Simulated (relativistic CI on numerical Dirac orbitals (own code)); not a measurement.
Calculated at this level of theory: Dirac-Coulomb-Breit CI, separate exchange-only KLI orbitals for each configuration, a model potential for QED, unscaled Slater integrals (own radial code, finite nucleus).

The strongest absorption lines from the ground level of an ion, among the configurations computed and to levels below about 8740 eV (vacuum wavelength in nm, gf): 0.22280 (0.15), 0.22381 (0.13), 0.22390 (0.11), 0.25358 (0.2), 0.25366 (0.35), 0.32992 (0.26), 0.86700 (1.8), 5.7347 (0.13).

Q: Which ion is it?
A. Lv XC
B. Lv LXXXVI
C. No LXXIV
D. Lv LXXXVIII

A: D. Lv LXXXVIII has 29 electrons and the ground level 3d10.4s 2S_1/2; the strongest line goes to 3d10.4p 2P°_3/2. The pattern of lines fixes the number of electrons, and along that sequence the line energies rise steadily with the charge (about as its square where n changes within one kind of shell, about linearly where n is kept but much faster in heavy ions where fine structure, which grows about as Z⁴, sets the gap, and irregularly where shells cross), which fixes Z. Configurations outside the model, such as inner-shell arrays, can give stronger lines. At this charge energies of transitions that change n are usually good to better than 1 %, and those within a shell (Δn = 0) to a few per cent.

LS names give the leading component of a level, which can be under half, so a name can repeat, a term be missing and a line seem to break the LS rules.

Timing: the calculation behind this took 1.2 s (wall time) on one thread (processor not recorded).
